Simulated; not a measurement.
```yaml
crystal:
  periodic: [false, false, false]
  atoms:
    - {symbol: Mo, position_ang: [0.000022, -0.000253, -0.000436]}
    - {symbol: C, position_ang: [1.694127, 0.070966, 1.378819]}
    - {symbol: H, position_ang: [1.404159, -0.110598, 2.427873]}
    - {symbol: H, position_ang: [2.086707, 1.103776, 1.304446]}
    - {symbol: H, position_ang: [2.516709, -0.611996, 1.104929]}
    - {symbol: C, position_ang: [1.687825, -0.048157, -1.388683]}
    - {symbol: H, position_ang: [2.499264, 0.650332, -1.120570]}
    - {symbol: H, position_ang: [1.389910, 0.125329, -2.436887]}
    - {symbol: H, position_ang: [2.099666, -1.073328, -1.313246]}
    - {symbol: C, position_ang: [-0.900517, 1.432503, 1.383027]}
    - {symbol: H, position_ang: [-0.591851, 1.273169, 2.430362]}
    - {symbol: H, position_ang: [-1.991721, 1.256244, 1.315566]}
    - {symbol: H, position_ang: [-0.721819, 2.486052, 1.106967]}
    - {symbol: C, position_ang: [-0.809620, 1.484421, -1.385288]}
    - {symbol: H, position_ang: [-0.124684, 2.351812, -1.315840]}
    - {symbol: H, position_ang: [-1.817374, 1.841146, -1.110831]}
    - {symbol: H, position_ang: [-0.818784, 1.138016, -2.432908]}
    - {symbol: C, position_ang: [-0.783058, -1.494577, 1.389476]}
    - {symbol: H, position_ang: [-1.786791, -1.865973, 1.119816]}
    - {symbol: H, position_ang: [-0.792876, -1.146552, 2.436544]}
    - {symbol: H, position_ang: [-0.086001, -2.352143, 1.318609]}
    - {symbol: C, position_ang: [-0.888721, -1.445763, -1.378110]}
    - {symbol: H, position_ang: [-0.692780, -2.496534, -1.103132]}
    - {symbol: H, position_ang: [-0.589885, -1.282266, -2.427649]}
    - {symbol: H, position_ang: [-1.981896, -1.285616, -1.302835]}
basis:
  gaussian: {orbitals: def2-TZVPD, initial_orbitals: start.molden}
total_charge: -1
magnetization: {spin_polarized: true, initial_magnetization: 1}
hamiltonian: {xc: pbe0, dispersion: d4}
scf: {omitted_lower_state_checks: [starts]}
output: {orbitals: {seedname: orbitals}}
```

The file start.molden holds the orbitals of an earlier run on this structure, at another level or in another basis.

```sh
$ dft run in.yaml --threads 4 --pin off --events-out ev --progress --plain --max-ram 4787MiB
```

Question: Does this run fit into the memory that it is given?

Answer: No. It has 424 basis functions, and the program plans for 5.22 GiB where 4.67 GiB are given.

The PBE0-D4/def2-TZVPD single point behind this (25 atoms in its input) lasted 8 s of wall time on 4 threads of Arm Neoverse V2. The host was shared with other jobs. The program was a development build.
